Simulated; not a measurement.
Isolated molecules relaxed with PBE0-D4/def2-TZVP; ΔE leaves out vibrations. CCSD(T)/CBS adds triple-zeta CCSD(T) − MP2 to the extrapolated MP2 energy (def2 sets, frozen cores). This one scheme is used for every species. DFT in def2-TZVPP. B3LYP here is the variant with VWN-RPA as its local correlation; programs differ in this.

Consider the ligand exchange at the Si–C bond: `C#C[Si](C)(C)Cl` + HCl → `C#C[Si](C)(Cl)Cl` + CH₄.

Task: Is it downhill or uphill in electronic energy at CCSD(T)/CBS, and by how much? (Best estimate.)

Result: the program gave: Downhill: ΔE = -1.01 eV.

Task: What do these levels give: B3LYP-D4, B2PLYP, PBE0, MP2/def2-TZVPP, SCS-MP2/def2-TZVPP, HF/def2-QZVPP? (Best estimate.)

Result: Computed: B3LYP-D4 -1.04, B2PLYP -1.05, PBE0 -1.01, MP2/def2-TZVPP -1.04, SCS-MP2/def2-TZVPP -1.03, HF/def2-QZVPP -1.07 eV.

Largest T1 diagnostic among the species: 0.011.

In def2-TZVPP, CCSD(T) changes the Hartree–Fock value by +0.09 eV (the triples alone add −0.00 eV) and MP2 changes it by +0.03 eV.

Wall-clock times of runs on species here: MP2/def2-QZVPP single point (2 runs), 3.7 to 35 s each. They ran on 2 to 4 threads of AMD EPYC 7R13 or Arm Neoverse V2, plus one NVIDIA H100 GPU for one of the runs. Shared hosts and GPUs; development build.
